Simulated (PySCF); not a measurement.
[Zn(NH3)4(Cl)2], neutral singlet in the gas phase. 

Cartesian coordinates (Å):
```xyz
19

Zn    -0.7106    -0.2209     0.6694
N     -0.0805     1.8996     0.4887
H      0.9308     2.0646     0.4452
H     -0.4464     2.2830     1.3711
H     -0.4798     2.4317    -0.2919
N     -2.1895     0.2133    -0.8714
H     -1.5292     0.1951    -1.6738
H     -2.6303     1.1371    -0.8091
H     -2.9445    -0.4576    -1.0510
N      1.3636    -0.6607     1.1784
H      1.5985    -1.5756     1.5784
H      1.8295     0.0404     1.7642
H      1.7386    -0.6128     0.2105
N     -0.8485    -2.3000     0.0210
H     -0.3065    -2.1423    -0.8558
H     -1.7697    -2.6793    -0.2234
H     -0.3744    -3.0203     0.5767
Cl     0.7019    -0.3678    -1.8392
Cl    -1.7220     0.2297     2.6479
```
Charge 0, spin multiplicity 1.

All levels are single points at this geometry (TPSS-D3(BJ)/def2-SVP); Pople sets use spherical d functions. Orbital energies aren't observables, and empty levels follow the basis.

PBE-D3(BJ)/def2-TZVP in PySCF gives gap (eV) = 4.42.

Q: Estimate the gap (eV) from each of these levels: B3LYP-D3(BJ)/def2-TZVP in PySCF; TPSSh-D3(BJ)/def2-TZVP in PySCF; B3LYP/6-311+G** (LANL2DZ on Zn) in PySCF; B3LYP/6-31G* (LANL2DZ on Zn) in PySCF; HF/STO-3G in PySCF.

A: 
```
level                                     gap (eV)
----------------------------------------  --------
B3LYP-D3(BJ)/def2-TZVP in PySCF               5.95
TPSSh-D3(BJ)/def2-TZVP in PySCF               5.60
B3LYP/6-311+G** (LANL2DZ on Zn) in PySCF      5.91
B3LYP/6-31G* (LANL2DZ on Zn) in PySCF         6.68
HF/STO-3G in PySCF                           10.82
```
